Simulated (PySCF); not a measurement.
One of the candidates below gave these computed data.

All candidates are C7H7NS.

* Dipole: 2.71 D [CAM-B3LYP/def2-SVPD]
* UV, first state: lowest singlet excitation: 3.93 eV (315 nm, f = 0.068) [TDDFT CAM-B3LYP/def2-SVPD]
* Triplet: lowest triplet excitation (Tamm–Dancoff): 3.10 eV [TDA CAM-B3LYP/def2-SVPD]
* Polarisability: 112.9 au [CAM-B3LYP/def2-SVPD]
* 1H NMR: chemical shifts (computed TMS as zero) by class: 7.95 (1 H), 7.66 (1 H), 7.45 (1 H), 7.41 (1 H), 7.19 (1 H), 7.15 (1 H), 6.71 (1 H) ppm [GIAO PBE0/pcSseg-1]
* NMR, other nuclei: isotropic shieldings of nuclei other than C and H, by class: -121 (1 N), 564 (1 S) ppm [GIAO PBE0/pcSseg-1]
* 13C NMR: chemical shifts (computed TMS as zero) by class: 152.4 (1 C), 146.5 (1 C), 146.4 (1 C), 134.4 (1 C), 132.4 (1 C), 128.5 (1 C), 120.4 (1 C) ppm [GIAO PBE0/pcSseg-1]
* Rotational structure: rotational constants A, B, C: 1.778, 1.511, 0.823 GHz [GFN2-xTB]

Gas-phase values; electronic properties from PySCF, density fitting. Levels stand in brackets. Geometry: GFN2-xTB, one conformer, isolated molecule. NMR values are class means; diastereotopic atoms form classes of their own.

Task: Which candidate is it?
A. `C=Nc1ccccc1S`
B. `CC(=S)c1cccnc1`
C. `N#CCCC#CCC=S`
D. `CNC(=S)C#CC1=CC1`
E. `C=Nc1cccc(S)c1`

Result: A. It is `C=Nc1ccccc1S`. Numbering: `[CH2:1]=[N:2][c:3]1[cH:4][cH:5][cH:6][cH:7][c:8]1[SH:9]`. Its formula, C7H7NS, gives 5 degrees of unsaturation: 1 ring and 4 π bonds in the structure found (Kekulé form). 7 carbons fall into 7 classes; from least to most shielded: imine carbon [C1] (152.4 ppm), substituted aromatic carbon [C8] (146.5 ppm), aromatic carbon bearing nitrogen [C3] (146.4 ppm), aromatic CH carbon [C6] (134.4 ppm), aromatic CH carbon [C7] (132.4 ppm), aromatic CH carbon [C5] (128.5 ppm), aromatic CH carbon [C4] (120.4 ppm). Hydrogen classes from least to most shielded: 1 H on an imine carbon, C1 (7.95 ppm), 1 H on an aromatic CH carbon, C7 (7.66 ppm), 1 H on an aromatic CH carbon, C6 (7.45 ppm), 1 H on an imine carbon, C1 (7.41 ppm), 1 H on an aromatic CH carbon, C5 (7.19 ppm), 1 H on an aromatic CH carbon, C4 (7.15 ppm), 1 H on a thiol sulfur, S9 (6.71 ppm). The other shieldings belong to: -121 ppm, imine nitrogen [N2]; 564 ppm, thiol sulfur [S9]. S1 is mainly HOMO→LUMO (weight 0.79); the largest Löwdin shares of the orbital it empties are 0.40 on the thiol sulfur, 0.14 on the substituted aromatic carbon, 0.11 on an aromatic CH carbon and 0.09 on the aromatic carbon bearing nitrogen, of the orbital it fills 0.27 on the imine carbon, 0.21 on the imine nitrogen, 0.09 on an aromatic CH carbon and 0.07 on the aromatic carbon bearing nitrogen. The optimised geometry has point group C1 and is an asymmetric top.

The others, at the same levels:
- `CNC(=S)C#CC1=CC1` fails: its computed lowest singlet excitation is 2.74 eV (452 nm, f = 0.003) (against 3.93 eV), lowest triplet excitation (Tamm–Dancoff) is 2.41 eV (against 3.10 eV) and static isotropic polarisability is 130.9 au (against 112.9 au).
- `CC(=S)c1cccnc1` fails: its computed 13C shifts are 256.8 (1 C), 160.2 (1 C), 150.4 (1 C), 145.5 (1 C), 139.8 (1 C), 128.4 (1 C), 39.8 (1 C) ppm, 1H shifts are 9.37 (1 H), 9.10 (1 H), 9.08 (1 H), 7.52 (1 H), 3.50 (3 H) ppm and rotational constant A is 3.074 GHz (against 1.778 GHz).
- `N#CCCC#CCC=S` fails: its computed 13C shifts are 262.2 (1 C), 122.7 (1 C), 91.8 (1 C), 82.9 (1 C), 45.8 (1 C), 20.5 (1 C), 18.8 (1 C) ppm, 1H shifts are 11.20 (1 H), 3.95 (2 H), 2.73 (2 H), 2.43 (2 H) ppm and rotational constant A is 4.593 GHz (against 1.778 GHz).
- `C=Nc1cccc(S)c1` fails: its computed 13C shifts are 157.9 (1 C), 154.9 (1 C), 143.7 (1 C), 135.3 (1 C), 127.5 (1 C), 127.1 (1 C), 115.4 (1 C) ppm, 1H shifts are 7.68 (1 H), 7.47 (1 H), 7.39 (1 H), 7.16 (1 H), 7.14 (1 H), 6.46 (1 H), 3.70 (1 H) ppm and rotational constant A is 3.039 GHz (against 1.778 GHz).

Each candidate is one conformer, not necessarily the lowest. Dipoles, sizes and rotational constants follow the conformer. The torsions of the flexible species, by atom-mapped SMILES:
- `[CH2:1]=[N:2][c:3]1[cH:4][cH:5][cH:6][cH:7][c:8]1[SH:9]`: C1–N2–C3–C4 -33°, H–S9–C8–C7 -173°
- `[CH3:1][NH:2][C:3](=[S:4])[C:5]#[C:6][C:7]1=[CH:8][CH2:9]1`: C1–N2–C3–S4 178°
- `[CH3:1][C:2](=[S:3])[c:4]1[cH:5][cH:6][cH:7][n:8][cH:9]1`: C1–C2–C4–C5 -164°
- `[N:1]#[C:2][CH2:3][CH2:4][C:5]#[C:6][CH2:7][CH:8]=[S:9]`: C2–C3–C4–C5 180°, C6–C7–C8–S9 -132°
- `[CH2:1]=[N:2][c:3]1[cH:4][cH:5][cH:6][c:7]([SH:8])[cH:9]1`: C1–N2–C3–C4 48°, H–S8–C7–C6 178°

Wall time of the runs with 16 atoms in the input: PBE0/pcSseg-1 NMR shielding (4 runs), 37 to 89 s each; TDDFT CAM-B3LYP/def2-SVPD (2 runs), 68 to 72 s each; TDDFT PBE0/def2-SVPD (3 runs), 41 s to 1.9 min each. They ran on one thread of various AMD EPYC and Arm Neoverse processors (where recorded). The times give a sense of scale, and aren't a controlled comparison. Some hosts were shared, so the times are rough.
